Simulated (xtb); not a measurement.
xtb input (GFN2-xTB):

```bash
xtb mol.xyz --gfn 2 --sp --chrg -1 --uhf 0
```
mol.xyz:
```
3

Cu     0.00000000     0.00000000     0.00000000
Br     0.00000000     0.00000000     2.22422770
Br    -0.00000000    -0.00000000    -2.22422770
```

End of the output:

```
         :::::::::::::::::::::::::::::::::::::::::::::::::::::
         ::                     SUMMARY                     ::
         :::::::::::::::::::::::::::::::::::::::::::::::::::::
         :: total energy             -12.438356866351 Eh    ::
         :: gradient norm              0.009136637273 Eh/a0 ::
         :: HOMO-LUMO gap              8.135823400230 eV    ::
         ::.................................................::
         :: SCC energy               -12.446908954252 Eh    ::
         :: -> isotropic ES            0.133024158288 Eh    ::
         :: -> anisotropic ES         -0.004140031452 Eh    ::
         :: -> anisotropic XC         -0.029346555520 Eh    ::
         :: -> dispersion             -0.002196704833 Eh    ::
         :: repulsion energy           0.008552087901 Eh    ::
         :: add. restraining           0.000000000000 Eh    ::
         :: total charge              -1.000000000000 e     ::
         :::::::::::::::::::::::::::::::::::::::::::::::::::::

           -------------------------------------------------
          |                Property Printout                |
           -------------------------------------------------

    * Orbital Energies and Occupations

         #    Occupation            Energy/Eh            Energy/eV
      -------------------------------------------------------------
         1        2.0000           -0.6529526             -17.7677
         2        2.0000           -0.6466861             -17.5972
         3        2.0000           -0.2783531              -7.5744
         4        2.0000           -0.2472448              -6.7279
         5        2.0000           -0.2311444              -6.2898
         6        2.0000           -0.2311444              -6.2898
         7        2.0000           -0.2291053              -6.2343
         8        2.0000           -0.2291053              -6.2343
         9        2.0000           -0.1720844              -4.6827
        10        2.0000           -0.1716655              -4.6713
        11        2.0000           -0.1716655              -4.6713
        12        2.0000           -0.1665316              -4.5316
        13        2.0000           -0.1665316              -4.5316 (HOMO)
        14                          0.1324544               3.6043 (LUMO)
Note: The following floating-point exceptions are signalling: IEEE_DENORMAL
normal termination of xtb
        15                          0.1324544               3.6043
        16                          0.1907193               5.1897
        17                          0.2295289               6.2458
        18                          0.2471229               6.7246
        19                          0.2471229               6.7246
        20                          0.2484866               6.7617
        21                          0.2484866               6.7617
        22                          0.2699948               7.3469
        23                          0.2699948               7.3469
        24                          0.2725323               7.4160
       ...                                ...                  ...
        27                          1.1550211              31.4297
      -------------------------------------------------------------
                  HL-Gap            0.2989860 Eh            8.1358 eV
             Fermi-level           -0.0170386 Eh           -0.4636 eV

     #   Z          covCN         q      C6AA      α(0)
     1  29 Cu       1.651     0.122   147.410    27.646
     2  35 Br       0.826    -0.561   200.965    22.856
     3  35 Br       0.826    -0.561   200.965    22.856

 Mol. C6AA /au·bohr⁶  :       1612.559515
 Mol. C8AA /au·bohr⁸  :     110501.058273
 Mol. α(0) /au        :         73.358452

Wiberg/Mayer (AO) data.
largest (>0.10) Wiberg bond orders for each atom

 ---------------------------------------------------------------------------
     #   Z sym  total        # sym  WBO       # sym  WBO       # sym  WBO
 ---------------------------------------------------------------------------
     1  29 Cu   1.419 --     2 Br   0.710     3 Br   0.710
     2  35 Br   0.729 --     1 Cu   0.710
     3  35 Br   0.729 --     1 Cu   0.710
 ---------------------------------------------------------------------------

Topologies differ in total number of bonds
Writing topology from bond orders to xtbtopo.mol

molecular dipole:
                 x           y           z       tot (Debye)
 q only:        0.000       0.000      -0.000
   full:        0.000      -0.000      -0.000       0.000
molecular quadrupole (traceless):
                xx          xy          yy          xz          yz          zz
 q only:        9.912       0.000       9.912       0.000       0.000     -19.824
  q+dip:       18.891       0.000      18.891       0.000      -0.000     -37.783
   full:       19.215      -0.000      19.215       0.000      -0.000     -38.429

           -------------------------------------------------
          | TOTAL ENERGY              -12.438356866351 Eh   |
          | GRADIENT NORM               0.009136637273 Eh/α |
          | HOMO-LUMO GAP               8.135823400230 eV   |
           -------------------------------------------------

------------------------------------------------------------------------
------------------------------------------------------------------------
 total:
 SCF:
```

This state (charge -1, singlet) is run at the relaxed geometry of the species with charge 0 and multiplicity 2.
